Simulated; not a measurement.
The mean radii <r> (bohr) of the occupied orbitals of an atom or ion are listed with their occupations. Calculated with a radial shooting solver on a logarithmic mesh with Libxc functionals: scalar-relativistic Kohn-Sham, r2SCAN, spin-polarised, spherical densities, finite nucleus; meta-GGA in the generalised Kohn-Sham scheme; Fermi nuclear charge, rms radius of each element as measured or else 0.836 A^(1/3) + 0.57 fm.

| orbital | occ. | <r> |
|---|---|---|
| 1s up | 1 | 0.01181 |
| 1s down | 1 | 0.01181 |
| 2s up | 1 | 0.04949 |
| 2s down | 1 | 0.04949 |
| 2p up | 3 | 0.04751 |
| 2p down | 3 | 0.04751 |
| 3s up | 1 | 0.1280 |
| 3s down | 1 | 0.1280 |
| 3p up | 3 | 0.1345 |
| 3p down | 3 | 0.1345 |
| 3d up | 5 | 0.1232 |
| 3d down | 5 | 0.1231 |
| 4s up | 1 | 0.2746 |
| 4s down | 1 | 0.2747 |
| 4p up | 3 | 0.2999 |
| 4p down | 3 | 0.2999 |
| 4d up | 5 | 0.3100 |
| 4d down | 5 | 0.3100 |
| 4f up | 7 | 0.2996 |
| 4f down | 7 | 0.2996 |
| 5s up | 1 | 0.5583 |
| 5s down | 1 | 0.5580 |
| 5p up | 3 | 0.6336 |
| 5p down | 3 | 0.6329 |
| 5d up | 5 | 0.7305 |
| 5d down | 5 | 0.7288 |
| 6s up | 1 | 1.221 |
| 6p up | 3 | 1.519 |
| 6p down | 3 | 1.537 |
| 5f up | 7 | 1.037 |
| 5f down | 6 | 1.042 |

Name the element and its charge. Open shells, if any, are filled with parallel spins first.

Answer. Z = 101, mendelevium, charge +3: Md3+ in [Xe] 4f14 5d10 5f13 6s1 6p6. The 1s radius gives Z: for a bare nucleus <r> = (2 gamma + 1)/(2Z) with gamma = sqrt(1 - (Z/c)^2), 0.01164 bohr for Z = 101, and screening makes it slightly larger (0.01181 here). The occupations add up to 98, and the charge is Z minus that.

Timing: the run behind this took 0.67 s of wall time on one thread (processor not recorded).
